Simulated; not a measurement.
Species: Ag2+. Configuration: [Kr] 4d(up 5, down 4).

Calculated with a radial shooting solver on a logarithmic mesh with Libxc functionals: scalar-relativistic Kohn-Sham, PBE, spin-polarised, spherical densities, finite nucleus; Fermi nuclear charge, rms radius 4.5454 fm.

Energy parts (Ry):
total: -10629.66843
kinetic: 11042.73999
electron-nucleus: -25620.04911
Hartree: 4244.50846
exchange-correlation: -296.86776

Orbitals (lengths in bohr, moments of r in powers of bohr):
orbital,occ.,eigenvalue (Ry),<r^2>,<1/r>
1s up,1,-1863.335,0.001308,49.43
1s down,1,-1863.335,0.001308,49.43
2s up,1,-275.7858,0.02146,11.23
2s down,1,-275.7718,0.02146,11.23
2p up,3,-247.5484,0.01691,10.85
2p down,3,-247.5378,0.01691,10.85
3s up,1,-51.92604,0.1554,3.944
3s down,1,-51.91920,0.1553,3.944
3p up,3,-42.65130,0.1569,3.757
3p down,3,-42.64344,0.1569,3.757
3d up,5,-28.02645,0.1425,3.530
3d down,5,-28.01400,0.1424,3.530
4s up,1,-8.66921,0.9381,1.515
4s down,1,-8.61442,0.9373,1.516
4p up,3,-5.97870,1.134,1.363
4p down,3,-5.92222,1.134,1.363
4d up,5,-2.14935,2.044,1.024
4d down,4,-2.09530,2.066,1.022

The highest occupied level is 4d down at -28.508 eV. Summed over all electrons, <r^2> = 29.99 bohr^2, which gives a Langevin (diamagnetic) susceptibility term of -23.7 x 10^-6 cm^3/mol. The electron density at the nucleus is 1.494e+05 e/bohr^3 (large components only).

The calculation behind this took 0.2 s of wall time on one thread (processor not recorded).
